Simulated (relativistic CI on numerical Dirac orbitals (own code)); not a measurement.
# Electric-dipole transitions in Mt CIX

Computed by Dirac equation for one electron, model QED (radiative potential, 1s self-energy scaled to tabulated hydrogen-like ionisation energies) (own radial code, finite nucleus).

CI space: 1s, 2s, 2p, 3s, 3p, 3d, 4s, 4p, 4d, 4f, 5s, 5p, 5d, 5f, 5g, 6s, 6p, 6d. Levels of other configurations are missing.

```
λ vac (Å)            Lower            Upper   A (s⁻¹)        gf  Branching (%)
   0.0787    1s 2S_1/2 [1]   2p 2P°_3/2 [4]  7.08e+16  2.63e-01           97.5
   0.3647   2p 2P°_1/2 [2]    3d 2D_3/2 [7]  9.70e+15  7.74e-01           79.6
   0.3901   2p 2P°_3/2 [4]   4d 2D_5/2 [15]  2.91e+15  3.99e-01           68.7
   0.5201   2p 2P°_3/2 [4]    3d 2D_5/2 [9]  8.86e+15  2.16e+00           92.5
   1.0019    3d 2D_3/2 [7]  5f 2F°_5/2 [21]  6.83e+14  6.16e-01           58.6
   1.0563    3d 2D_5/2 [9]  5f 2F°_7/2 [24]  6.43e+14  8.61e-01           60.1
   1.0705   3p 2P°_1/2 [5]   4d 2D_3/2 [12]  5.86e+14  4.03e-01           10.7
   1.1722    2s 2S_1/2 [3]   2p 2P°_3/2 [4]  6.78e+14  5.59e-01            0.9
   1.4331    3d 2D_3/2 [7]  4f 2F°_5/2 [14]  1.96e+15  3.62e+00           89.0
   1.4340   3p 2P°_3/2 [8]   4d 2D_5/2 [15]  9.67e+14  1.79e+00           22.8
   1.5341    3d 2D_5/2 [9]  4f 2F°_7/2 [16]  1.93e+15  5.45e+00           95.0
   1.7610   3p 2P°_3/2 [8]   4s 2S_1/2 [11]  5.81e+14  5.40e-01           30.5
   3.0794   4d 2D_3/2 [12]  5f 2F°_5/2 [21]  3.47e+14  2.96e+00           29.8
   3.0811  4p 2P°_3/2 [13]   5d 2D_5/2 [22]  1.95e+14  1.67e+00            8.7
   3.2664  4f 2F°_5/2 [14]   5g 2G_7/2 [23]  5.99e+14  7.66e+00           93.4
   3.2671   4d 2D_5/2 [15]  5f 2F°_7/2 [24]  3.64e+14  4.66e+00           34.0
   3.3532  4f 2F°_7/2 [16]   5g 2G_9/2 [25]  5.99e+14  1.01e+01           96.7
   3.8349   3p 2P°_1/2 [5]    3d 2D_3/2 [7]  8.58e+13  7.57e-01            0.7
   3.8563  4p 2P°_3/2 [13]   5s 2S_1/2 [18]  1.89e+14  8.41e-01           16.9
   3.9288    3s 2S_1/2 [6]   3p 2P°_3/2 [8]  1.13e+14  1.04e+00            0.5
   5.6784  5p 2P°_3/2 [20]   6d 2D_5/2 [30]  5.66e+13  1.64e+00            4.3
   7.2020  5p 2P°_3/2 [20]   6s 2S_1/2 [27]  7.38e+13  1.15e+00           10.7
   9.2855  4p 2P°_1/2 [10]   4d 2D_3/2 [12]  2.59e+13  1.34e+00            0.5
   9.5079   4s 2S_1/2 [11]  4p 2P°_3/2 [13]  2.75e+13  1.49e+00            0.3
   18.507  5p 2P°_1/2 [17]   5d 2D_3/2 [19]  8.98e+12  1.84e+00            0.3
   18.943   5s 2S_1/2 [18]  5p 2P°_3/2 [20]  8.89e+12  1.91e+00            0.2
   32.511  6p 2P°_1/2 [26]   6d 2D_3/2 [28]  3.65e+12  2.31e+00            0.2
   33.269   6s 2S_1/2 [27]  6p 2P°_3/2 [29]  3.50e+12  2.32e+00            0.1
   41.179  4p 2P°_3/2 [13]   4d 2D_5/2 [15]  3.96e+11  6.04e-01            0.0
   80.283  5p 2P°_3/2 [20]   5d 2D_5/2 [22]  1.47e+11  8.53e-01            0.0
```

Terms are leading LS components. Brackets give the number of a level in order of energy, since labels repeat. The list gives strong lines, with weight on those to low levels, without lines whose two gauges differ by over a factor of 2.5. Levels whose partners in the same complex of configurations lie outside the list can be far off, and so can their lines. Rates are taken at the computed energies, electric ones in the length gauge.

Timing: a run of the calculation behind this took 1.4 s on one thread (processor not recorded).
